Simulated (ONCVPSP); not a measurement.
**Logarithmic derivatives: Zn (Z = 30), ONCV**

| Property | Result |
| --- | --- |
| Element | zinc |
| Generator | ONCVPSP 4.0.1 |
| Type | optimised norm-conserving Vanderbilt (ONCV) |
| Functional | LDA (Perdew-Wang 92) |
| Relativity | scalar-relativistic |
| Frozen core | [Ar] |
| Valence charge | 12 |
| Reference configuration | 3d10 4s1.5 4p0.5 |
| Partial waves | 4s: rc 1.75 bohr, ncon 4, nbas 9, qcut 3.6 1/bohr, 2 projectors, debl 1.4 Ha; 4p: rc 2.15 bohr, ncon 4, nbas 8, qcut 3.2 1/bohr, 2 projectors, debl 1.8 Ha; 3d: rc 1.35 bohr, ncon 3, nbas 7, qcut 13.6 1/bohr, 2 projectors, debl 3.1 Ha; f scattering state at 0.09 Ha: rc 1.90 bohr, ncon 4, nbas 8, qcut 6.3 1/bohr, 2 projectors, debl 3.8 Ha |
| Local potential | polynomial inside 0.90 bohr (lpopt 3, dvloc0 6 Ha) |
| Core correction | Teter function, fcfact 3, rcfact 1.2 |

The phase is arctan(r·R′/R) of the radial function R(r), unwrapped; energies in Ha, scanned from -2 to 5 Ha. A pole is an energy at which the radial function vanishes at the test radius. The pseudo phase is shifted by a multiple of π to meet the all-electron one at the reference energy, and phase errors are pseudo minus all-electron; the curves can meet again beyond the range given. Levels narrower than the energy grid can be missing from the lists of poles.

**Question.** For each channel, where are the poles, and over which energies does the pseudopotential scatter like the atom?

**Answer.**

| channel | radius (bohr) | reference energy (Ha) | poles, all-electron | poles, pseudo | unbroken range about the reference energy with phases within 0.05 rad | phase error 1 Ha above the reference energy (rad) |
| --- | --- | --- | --- | --- | --- | --- |
| s | 1.77 | -0.26 | 2.72 | 2.00, 2.81 | below 2.0 | -0.000 |
| p | 2.19 | -0.07 | 1.74 | 1.74, 4.54 | below 3.1 | -0.000 |
| d | 1.37 | -0.43 | 0.17 | 0.17 | the whole range | +0.000 |
| f | 1.93 | 0.09 | 4.23 | 4.23 | the whole range | -0.000 |

Note: no bound ghost flagged; GHOST(+) flagged for s at 55.2 eV, p at 120.6 eV.

Phases in the f channel:

| E (Ha) | all-electron | pseudo |
| --- | --- | --- |
| -1.98 | 1.313 | 1.313 |
| -1.62 | 1.294 | 1.294 |
| -1.26 | 1.271 | 1.271 |
| -0.90 | 1.241 | 1.241 |
| -0.54 | 1.203 | 1.203 |
| -0.18 | 1.152 | 1.152 |
| 0.18 | 1.078 | 1.078 |
| 0.54 | 0.964 | 0.964 |
| 0.90 | 0.772 | 0.772 |
| 1.26 | 0.417 | 0.417 |
| 1.62 | -0.173 | -0.173 |
| 1.98 | -0.742 | -0.742 |
| 2.34 | -1.074 | -1.074 |
| 2.70 | -1.258 | -1.258 |
| 3.06 | -1.371 | -1.371 |
| 3.42 | -1.449 | -1.449 |
| 3.78 | -1.508 | -1.508 |
| 4.14 | -1.559 | -1.559 |
| 4.50 | -1.606 | -1.606 |
| 4.86 | -1.656 | -1.657 |

Cost: the ONCVPSP run behind this took 3.2 s of wall time on one thread (processor not recorded).
